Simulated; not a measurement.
Candidate structures and what became of them. ZnH2. Multiplicity 3 throughout.

Atoms are numbered as in this geometry, which each start damages in one way:

```xyz
3

Zn     0.0000     0.0000     0.0000
H      0.2464    -1.4780     0.0797
H     -0.2464     1.4780    -0.0797
```
Charge 0, spin multiplicity 3.

Level of theory: frozen-core MP2/def2-TZVP, unrestricted as run.

```csv
,start,first stationary point,final structure,point group,ΔE (kcal/mol)
A,"every atom displaced at random, sigma 0.10 A",minimum,same bonds,C2v,0.0
B,all coordinates scaled by 0.88,shallow minimum of a very loose contact,separated HZn + H (closest contact H···H 4.1 Å),Cs,2.2
C,"every atom displaced at random, sigma 0.40 A",shallow minimum of a very loose contact,separated HZn + H (closest contact H···H 3.9 Å),Cs,2.2
D,"every atom displaced at random, sigma 0.20 A",shallow minimum of a very loose contact,separated HZn + H (closest contact H···H 3.9 Å),Cs,2.2
E,"every atom displaced at random, sigma 0.30 A",shallow minimum of a very loose contact,separated HZn + H (closest contact H···H 3.9 Å),Cs,2.2
```

ΔE is the electronic energy of the final structure above the lowest one found. Bonds are judged by distance (1.2 times the sum of covalent radii, 1.32 for bridging hydrogen, 1.5 where pieces are held stiffly; atoms across a flat four-ring of two O, N, S or halogen bridges, and doubly bridged s-block atoms, are not joined). A few starts can't show that the lowest structure is among them.
Frozen core orbitals: 5, fewer than the noble-gas cores hold. The multiplicity was held at 3; other spin states were not compared, and one may lie lower.
B: The run left the line of its start without a push: numerical noise or an electronic solution of lower symmetry bent it.
B, C, D, E: Which piece holds the spin is not read from the run.
B, C, D, E: Distances between the pieces and their soft modes are only loosely converged.
